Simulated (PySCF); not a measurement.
Isomers of C5H12OP2.

All values: PBE0/pcSseg-1 (PySCF) at GFN2-xTB geometries, gas phase, one conformer each.

(1) Rank by the lowest Hirshfeld charge on any atom, lowest value first.
A. `[CH3:1]/[CH:2]=[CH:3]/[P@@H:4](=[O:5])[CH2:6][PH:7][CH3:8]` with C2–C3–P4–O5 -3°, C3–P4–C6–P7 161°, P4–C6–P7–C8 82°
B. `[CH3:1][P:2]1[CH2:3][CH2:4][PH:5](=[O:6])[CH2:7][CH2:8]1` with C1–P2–C3–C4 169°, P2–C3–C4–P5 -66°, C3–C4–P5–O6 179°, C4–P5–C7–C8 -51°
C. `[OH:1][CH2:2][P:3]([CH2:4][PH2:5])[CH:6]1[CH2:7][CH2:8]1` with H–O1–C2–P3 -62°, O1–C2–P3–C4 -69°, C2–P3–C4–P5 -174°, P3–C4–P5–H -162° and -69°, C2–P3–C6–C7 -100°
D. `[PH2:1][CH2:2][P:3]1[CH2:4][CH2:5][O:6][CH2:7][CH2:8]1` with H–P1–C2–P3 44° and -48°, P1–C2–P3–C4 82°, C2–P3–C4–C5 154°, P3–C4–C5–O6 -65°, C4–C5–O6–C7 66°, C5–O6–C7–C8 -66°
E. `[CH3:1][P:2]([CH3:3])/[CH:4]=[CH:5]\[P@@H:6]([CH3:7])=[O:8]` with C1–P2–C4–C5 -160°, C4–C5–P6–C7 163°
F. `[CH3:1][C:2](=[O:3])[CH2:4][P:5]([CH3:6])[CH2:7][PH2:8]` with C1–C2–C4–P5 -143°, C2–C4–P5–C6 173°, C4–P5–C7–P8 55°, P5–C7–P8–H 73° and 165°

(2) Rank by LUMO energy, highest first.
A. `[CH3:1]/[CH:2]=[CH:3]/[P@@H:4](=[O:5])[CH2:6][PH:7][CH3:8]` with C2–C3–P4–O5 -3°, C3–P4–C6–P7 161°, P4–C6–P7–C8 82°
B. `[O:1]=[P:2]1([PH2:3])[CH2:4][CH2:5][CH2:6][CH2:7][CH2:8]1` with O1–P2–P3–H -46° and 46°, O1–P2–C4–C5 174°, P2–C4–C5–C6 -60°, C4–C5–C6–C7 66°, C5–C6–C7–C8 -66°
C. `[CH2:1]=[CH:2][P@@:3]([CH3:4])(=[O:5])[P:6]([CH3:7])[CH3:8]` with C1–C2–P3–C4 -127°, C2–P3–P6–C7 -77°
D. `[CH3:1][P:2]([CH3:3])/[CH:4]=[CH:5]\[P@@H:6]([CH3:7])=[O:8]` with C1–P2–C4–C5 -160°, C4–C5–P6–C7 163°
E. `[CH3:1][P:2]1[CH2:3][CH2:4][PH:5](=[O:6])[CH2:7][CH2:8]1` with C1–P2–C3–C4 169°, P2–C3–C4–P5 -66°, C3–C4–P5–O6 179°, C4–P5–C7–C8 -51°
F. `[PH2:1][CH2:2][P:3]1[CH2:4][CH2:5][O:6][CH2:7][CH2:8]1` with H–P1–C2–P3 44° and -48°, P1–C2–P3–C4 82°, C2–P3–C4–C5 154°, P3–C4–C5–O6 -65°, C4–C5–O6–C7 66°, C5–O6–C7–C8 -66°

Answers

(1) B (-0.414 e), E (-0.397 e), A (-0.387 e), C (-0.229 e), F (-0.185 e), D (-0.159 e).

(2) E (0.61 eV), F (0.37 eV), B (0.22 eV), A (-0.49 eV), C (-0.72 eV), D (-1.03 eV).

All values together:

```json
{"SMILES": "PCP1CCOCC1", "μ (D)": "0.55", "HOMO (eV)": "-6.87", "LUMO (eV)": "0.37", "lowest IAO charge (e)": "-0.617 (C)", "highest IAO charge (e)": "+0.472 (P)", "lowest Hirshfeld charge (e)": "-0.159 (C)", "highest Hirshfeld charge (e)": "+0.141 (P)"}
{"SMILES": "CP1CC[PH](=O)CC1", "μ (D)": "4.75", "HOMO (eV)": "-7.00", "LUMO (eV)": "0.61", "lowest IAO charge (e)": "-0.927 (O)", "highest IAO charge (e)": "+1.424 (P)", "lowest Hirshfeld charge (e)": "-0.414 (O)", "highest Hirshfeld charge (e)": "+0.406 (P)"}
{"SMILES": "OCP(CP)C1CC1", "μ (D)": "0.94", "HOMO (eV)": "-6.87", "LUMO (eV)": "0.34", "lowest IAO charge (e)": "-0.613 (C)", "highest IAO charge (e)": "+0.463 (P)", "lowest Hirshfeld charge (e)": "-0.229 (O)", "highest Hirshfeld charge (e)": "+0.162 (H)"}
{"SMILES": "C=C[P@@](C)(=O)P(C)C", "μ (D)": "2.20", "HOMO (eV)": "-6.74", "LUMO (eV)": "-0.72", "lowest IAO charge (e)": "-0.921 (O)", "highest IAO charge (e)": "+1.330 (P)", "lowest Hirshfeld charge (e)": "-0.384 (O)", "highest Hirshfeld charge (e)": "+0.382 (P)"}
{"SMILES": "C/C=C/[P@@H](=O)CPC", "μ (D)": "3.59", "HOMO (eV)": "-7.04", "LUMO (eV)": "-0.49", "lowest IAO charge (e)": "-0.932 (O)", "highest IAO charge (e)": "+1.423 (P)", "lowest Hirshfeld charge (e)": "-0.387 (O)", "highest Hirshfeld charge (e)": "+0.396 (P)"}
{"SMILES": "C/C=C\\[P@H](=O)P(C)C", "μ (D)": "3.36", "HOMO (eV)": "-6.78", "LUMO (eV)": "-0.80", "lowest IAO charge (e)": "-0.925 (O)", "highest IAO charge (e)": "+1.204 (P)", "lowest Hirshfeld charge (e)": "-0.394 (O)", "highest Hirshfeld charge (e)": "+0.354 (P)"}
{"SMILES": "CP(C)/C=C\\[P@@H](C)=O", "μ (D)": "3.65", "HOMO (eV)": "-6.68", "LUMO (eV)": "-1.03", "lowest IAO charge (e)": "-0.928 (O)", "highest IAO charge (e)": "+1.406 (P)", "lowest Hirshfeld charge (e)": "-0.397 (O)", "highest Hirshfeld charge (e)": "+0.390 (P)"}
{"SMILES": "O=P1(P)CCCCC1", "μ (D)": "3.58", "HOMO (eV)": "-7.04", "LUMO (eV)": "0.22", "lowest IAO charge (e)": "-0.919 (O)", "highest IAO charge (e)": "+1.345 (P)", "lowest Hirshfeld charge (e)": "-0.412 (O)", "highest Hirshfeld charge (e)": "+0.379 (P)"}
{"SMILES": "C=C[P@@](=O)(CC)CP", "μ (D)": "3.38", "HOMO (eV)": "-7.44", "LUMO (eV)": "-0.67", "lowest IAO charge (e)": "-0.931 (O)", "highest IAO charge (e)": "+1.519 (P)", "lowest Hirshfeld charge (e)": "-0.390 (O)", "highest Hirshfeld charge (e)": "+0.427 (P)"}
{"SMILES": "CP1(=O)CCPCC1", "μ (D)": "4.49", "HOMO (eV)": "-7.27", "LUMO (eV)": "0.31", "lowest IAO charge (e)": "-0.939 (O)", "highest IAO charge (e)": "+1.532 (P)", "lowest Hirshfeld charge (e)": "-0.419 (O)", "highest Hirshfeld charge (e)": "+0.431 (P)"}
{"SMILES": "C=C(C)[P@@](C)(=O)CP", "μ (D)": "3.66", "HOMO (eV)": "-7.22", "LUMO (eV)": "-0.68", "lowest IAO charge (e)": "-0.933 (O)", "highest IAO charge (e)": "+1.514 (P)", "lowest Hirshfeld charge (e)": "-0.396 (O)", "highest Hirshfeld charge (e)": "+0.431 (P)"}
{"SMILES": "CC(=O)CP(C)CP", "μ (D)": "3.37", "HOMO (eV)": "-6.52", "LUMO (eV)": "-0.65", "lowest IAO charge (e)": "-0.617 (C)", "highest IAO charge (e)": "+0.514 (P)", "lowest Hirshfeld charge (e)": "-0.185 (O)", "highest Hirshfeld charge (e)": "+0.170 (C)"}
```

Conformers: `[PH2:1][CH2:2][P:3]1[CH2:4][CH2:5][O:6][CH2:7][CH2:8]1` with H–P1–C2–P3 44° and -48°, P1–C2–P3–C4 82°, C2–P3–C4–C5 154°, P3–C4–C5–O6 -65°, C4–C5–O6–C7 66°, C5–O6–C7–C8 -66°; `[CH3:1][P:2]1[CH2:3][CH2:4][PH:5](=[O:6])[CH2:7][CH2:8]1` with C1–P2–C3–C4 169°, P2–C3–C4–P5 -66°, C3–C4–P5–O6 179°, C4–P5–C7–C8 -51°; `[OH:1][CH2:2][P:3]([CH2:4][PH2:5])[CH:6]1[CH2:7][CH2:8]1` with H–O1–C2–P3 -62°, O1–C2–P3–C4 -69°, C2–P3–C4–P5 -174°, P3–C4–P5–H -162° and -69°, C2–P3–C6–C7 -100°; `[CH2:1]=[CH:2][P@@:3]([CH3:4])(=[O:5])[P:6]([CH3:7])[CH3:8]` with C1–C2–P3–C4 -127°, C2–P3–P6–C7 -77°; `[CH3:1]/[CH:2]=[CH:3]/[P@@H:4](=[O:5])[CH2:6][PH:7][CH3:8]` with C2–C3–P4–O5 -3°, C3–P4–C6–P7 161°, P4–C6–P7–C8 82°; `[CH3:1]/[CH:2]=[CH:3]\[P@H:4](=[O:5])[P:6]([CH3:7])[CH3:8]` with C2–C3–P4–O5 -175°, C3–P4–P6–C7 79°; `[CH3:1][P:2]([CH3:3])/[CH:4]=[CH:5]\[P@@H:6]([CH3:7])=[O:8]` with C1–P2–C4–C5 -160°, C4–C5–P6–C7 163°; `[O:1]=[P:2]1([PH2:3])[CH2:4][CH2:5][CH2:6][CH2:7][CH2:8]1` with O1–P2–P3–H -46° and 46°, O1–P2–C4–C5 174°, P2–C4–C5–C6 -60°, C4–C5–C6–C7 66°, C5–C6–C7–C8 -66°; `[CH2:1]=[CH:2][P@@:3](=[O:4])([CH2:5][CH3:6])[CH2:7][PH2:8]` with C1–C2–P3–O4 1°, C2–P3–C5–C6 -69°, C2–P3–C7–P8 -169°, P3–C7–P8–H -154° and -61°; `[CH3:1][P:2]1(=[O:3])[CH2:4][CH2:5][PH:6][CH2:7][CH2:8]1` with C1–P2–C4–C5 65°, P2–C4–C5–P6 65°, C4–C5–P6–C7 -70°, C5–P6–C7–C8 70°; `[CH2:1]=[C:2]([CH3:3])[P@@:4]([CH3:5])(=[O:6])[CH2:7][PH2:8]` with C1–C2–P4–C5 57°, C2–P4–C7–P8 -68°, P4–C7–P8–H -42° and 50°; `[CH3:1][C:2](=[O:3])[CH2:4][P:5]([CH3:6])[CH2:7][PH2:8]` with C1–C2–C4–P5 -143°, C2–C4–P5–C6 173°, C4–P5–C7–P8 55°, P5–C7–P8–H 73° and 165°.

Cost: 12 timed runs behind this (PBE0/pcSseg-1 NMR shielding; inputs of 20 atoms) needed 35 s to 1.9 min of wall time each (median 40 s), on one thread of various AMD EPYC, Arm Neoverse and Intel Xeon processors (where recorded). Some hosts were shared with other jobs.
